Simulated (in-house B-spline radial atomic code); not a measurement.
Whole-atom quantities along the 44-electron series, configuration [Kr] 4d8. Computed with a radial B-spline atomic code at the basis-set limit: non-relativistic Hartree-Fock, average of the configuration, point nuclei.

This level leaves out relativity, spin-orbit splitting included, which matters for heavy ions.

| ion | Z | E/Z² (Eh) | Σ<r²> (bohr²) | n(0)/Z³ (bohr⁻³) | Lamb diamagnetic shielding (ppm) | repulsion over attraction |
| --- | --- | --- | --- | --- | --- | --- |
| Eu19+ | 63 | -2.5928 | 7.4401 | 0.71124 | 6651.23 | 0.12813 |
| Gd20+ | 64 | -2.6048 | 7.0582 | 0.71174 | 6775.79 | 0.12657 |
| Tb21+ | 65 | -2.6164 | 6.7063 | 0.71223 | 6900.33 | 0.12504 |
| Dy22+ | 66 | -2.6278 | 6.3812 | 0.7127 | 7024.85 | 0.12354 |
| Ho23+ | 67 | -2.6389 | 6.0802 | 0.71316 | 7149.35 | 0.12206 |
| Er24+ | 68 | -2.6497 | 5.8008 | 0.71361 | 7273.83 | 0.12062 |
| Tm25+ | 69 | -2.6602 | 5.5408 | 0.71405 | 7398.31 | 0.1192 |
| Yb26+ | 70 | -2.6706 | 5.2986 | 0.71448 | 7522.76 | 0.11781 |
| Lu27+ | 71 | -2.6806 | 5.0724 | 0.7149 | 7647.21 | 0.11645 |
| Hf28+ | 72 | -2.6905 | 4.8609 | 0.71531 | 7771.64 | 0.11512 |
| Ta29+ | 73 | -2.7001 | 4.6627 | 0.71571 | 7896.07 | 0.11381 |
| W30+ | 74 | -2.7095 | 4.4767 | 0.71611 | 8020.48 | 0.11253 |
| Re31+ | 75 | -2.7186 | 4.302 | 0.71649 | 8144.89 | 0.11127 |
| Os32+ | 76 | -2.7276 | 4.1375 | 0.71686 | 8269.29 | 0.11004 |
| Ir33+ | 77 | -2.7364 | 3.9825 | 0.71723 | 8393.68 | 0.10884 |
| Pt34+ | 78 | -2.745 | 3.8363 | 0.71759 | 8518.06 | 0.10765 |
| Au35+ | 79 | -2.7534 | 3.6981 | 0.71794 | 8642.44 | 0.1065 |
| Hg36+ | 80 | -2.7616 | 3.5675 | 0.71828 | 8766.81 | 0.10536 |
| Tl37+ | 81 | -2.7696 | 3.4438 | 0.71862 | 8891.17 | 0.10424 |
| Pb38+ | 82 | -2.7775 | 3.3265 | 0.71895 | 9015.53 | 0.10315 |
| Bi39+ | 83 | -2.7852 | 3.2153 | 0.71927 | 9139.88 | 0.10208 |
| Po40+ | 84 | -2.7928 | 3.1096 | 0.71959 | 9264.23 | 0.10103 |
| At41+ | 85 | -2.8002 | 3.0092 | 0.7199 | 9388.58 | 0.099997 |

With what power of Z does the column «Σ<r²> (bohr²)» change over this range?

A fit of the logarithm of its size against log Z from Z = 63 to 85 has slope -3.01. Unscreened non-relativistic hydrogenic orbitals would give -2.

Timing: 23 timed runs behind this took 0.04 to 0.15 s of wall time each (median 0.07 s), on one thread (processor not recorded).
